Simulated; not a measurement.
Geometry (Å), basis def2-TZVPD:
```xyz
5

N     -1.15645     0.10559     0.10949
C      0.14328     0.27480    -0.02644
O      1.03922    -0.59684    -0.07595
H     -1.57930     1.03526     0.10968
H      0.50103     1.35150    -0.10991
```

Output of a run of the program:

```
WARN dft: RAYON_NUM_THREADS=1 ignored (pool sized by the plan → 1); use --threads N
Functional definition: HSE06
integrals: 0.04 GiB planned
639 factors; their error is unknown
integrals: 0.07 GiB planned
79 factors; integrals over basis functions are off by at most 5.4e-6 eV
mean field: 0.41 GiB planned
mean field evaluation 1: about -4601.7909 eV, gradient 3.0e1 eV
mean field evaluation 2: about -4596.3583 eV, gradient 5.7e1 eV
mean field evaluation 4: about -4603.4966 eV, gradient 4.8e0 eV
mean field evaluation 8: about -4603.5445 eV, gradient 3.6e-1 eV
mean field evaluation 16: about -4603.5447 eV, gradient 1.5e-5 eV
mean field -4603.54469721 eV, -169.1771472277 hartree, gradient 1.5e-5 eV, S^2 0.000000; 0 other end points of the search recorded, 0 dependent functions left out
the calculation of the forces begins
reference -4603.54473819 eV, -169.1771487337 hartree; 12, 12 occupied and 120, 120 virtual orbitals, 639 factors
Total energy: -4603.54473819 eV, -169.1771487337 hartree
Atom 0 at    -1.156449     0.105590     0.109492 Å, force     0.134727     0.092903    -0.017460 eV/Å
Atom 1 at     0.143276     0.274800    -0.026438 Å, force     0.009031    -0.072194     0.002336 eV/Å
Atom 2 at     1.039220    -0.596836    -0.075948 Å, force    -0.164346     0.133192     0.010276 eV/Å
Atom 3 at    -1.579300     1.035261     0.109684 Å, force     0.057127    -0.087019    -0.001751 eV/Å
Atom 4 at     0.501031     1.351497    -0.109915 Å, force    -0.036540    -0.066882     0.006599 eV/Å
Dipole moment:    -0.011424     0.525964    -0.022390 e Å
```

**Question.** Write an input that produces this run.

**Answer.** This is not unique; one that fits is 
Input:
```yaml
crystal:
  periodic: [false, false, false]
  atoms:
    - {symbol: N, position_ang: [-1.15644893, 0.10559007, 0.10949204]}
    - {symbol: C, position_ang: [0.14327585, 0.27480002, -0.02643780]}
    - {symbol: O, position_ang: [1.03921952, -0.59683604, -0.07594837]}
    - {symbol: H, position_ang: [-1.57929984, 1.03526068, 0.10968394]}
    - {symbol: H, position_ang: [0.50103112, 1.35149704, -0.10991451]}
basis:
  gaussian:
    orbitals: def2-TZVPD
hamiltonian:
  xc: {name: HSE06}
total_charge: -1
output: {forces: true}
```
